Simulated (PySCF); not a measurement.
Caution: the highest occupied level lies above zero, a sign of self-interaction error and of too few diffuse functions.

H₂AlO, SMILES `[OH][AlH-]` (charge -1, multiplicity 1)

Computed with PySCF 2.14.0 with B3LYP-D3(BJ)/def2-TZVPD.

* **HOMO**: 0.61 eV
* **total energy**: -318.9668 Ha
* **cost**: roughly 7 core-seconds

Bond lengths (Å): O1–Al2 1.801, O1–H3 0.962, Al2–H4 1.737. Bond angles (°): Al2–O1–H3 112.7, O1–Al2–H4 97.1.
Charge -1, spin multiplicity 1.
